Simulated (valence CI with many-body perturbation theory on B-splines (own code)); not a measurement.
## Missing levels of Th67+

Method: valence CI with perturbative core correlation (CI+MBPT): five valence electrons over a frozen Dirac-Fock core [Ar], radial functions for each j: 7 s, 7 p, 8 d, 6 f, 4 g, 1 h, with the one-electron correlation potential Σ1 (screened to all orders), the two-electron term Σ2, the three-electron term Σ3, Breit, model QED; selected single and double excitations, second order for the rest, scaled by the run's own slope (own B-spline code, finite nucleus).

The last digits are not significant, and no measured levels were compared; by estimate large intervals hold to a few tenths of a per cent, small ones and those within an open d or f shell to about a per cent. Excitations out of the core, of the other parity, are not computed and may begin above about 326 eV (a cautious bound); beyond it only levels of the ground parity were kept, without lifetimes. Only levels of the ground parity were solved; by the run's estimate the other parity begins above the list, which can be wrong where configurations are misplaced.

| Level | E (cm⁻¹) |
| --- | --- |
| (3d3/2^4 3d5/2) J=5/2 | 0 |
| (3d3/2^3 3d5/2^2) J=5/2 [a] | ? |
| (3d3/2^3 3d5/2^2) J=7/2 [a] | ? |
| (3d3/2^3 3d5/2^2) J=11/2 | 1433500 |
| (3d3/2^3 3d5/2^2) J=3/2 [a] | ? |
| (3d3/2^3 3d5/2^2) J=9/2 | 1502000 |
| (3d3/2^3 3d5/2^2) J=5/2 [b] | 1549300 |
| (3d3/2^3 3d5/2^2) J=7/2 [b] | 1590600 |
| (3d3/2^3 3d5/2^2) J=1/2 | ? |
| (3d3/2^3 3d5/2^2) J=3/2 [b] | 1797700 |
| (3d3/2^2 3d5/2^3) J=5/2 [a] | 2738000 |
| (3d3/2^2 3d5/2^3) J=11/2 | 2823300 |
| (3d3/2^2 3d5/2^3) J=7/2 [a] | 2829500 |
| (3d3/2^2 3d5/2^3) J=9/2 [a] | ? |
| (3d3/2^2 3d5/2^3) J=13/2 | 2867500 |
| (3d3/2^2 3d5/2^3) J=1/2 [a] | 2915400 |
| (3d3/2^2 3d5/2^3) J=3/2 [a] | 2925400 |
| (3d3/2^2 3d5/2^3) J=5/2 [b] | ? |
| (3d3/2^2 3d5/2^3) J=9/2 [b] | 2980600 |
| (3d3/2^2 3d5/2^3) J=7/2 [b] | 3004600 |

Levels are named by their leading jj configuration (3d3/2^4 stands for four electrons in 3d with j = 3/2), which in mixed levels can hold well under half, so a name can repeat and another be missing. Letters in brackets count levels of one name in rising energy.

Task: The levels stand in rising order. What does the calculation give for the missing energies?

Result: (3d3/2^3 3d5/2^2) J=5/2 [a] 1319800; (3d3/2^3 3d5/2^2) J=7/2 [a] 1429800; (3d3/2^3 3d5/2^2) J=3/2 [a] 1457400; (3d3/2^3 3d5/2^2) J=1/2 1607800; (3d3/2^2 3d5/2^3) J=9/2 [a] 2847600; (3d3/2^2 3d5/2^3) J=5/2 [b] 2930000.

The run behind this took 42 s (wall time) on one thread of Intel Xeon at 2.3 GHz. The host was shared with other jobs, which can slow a run.
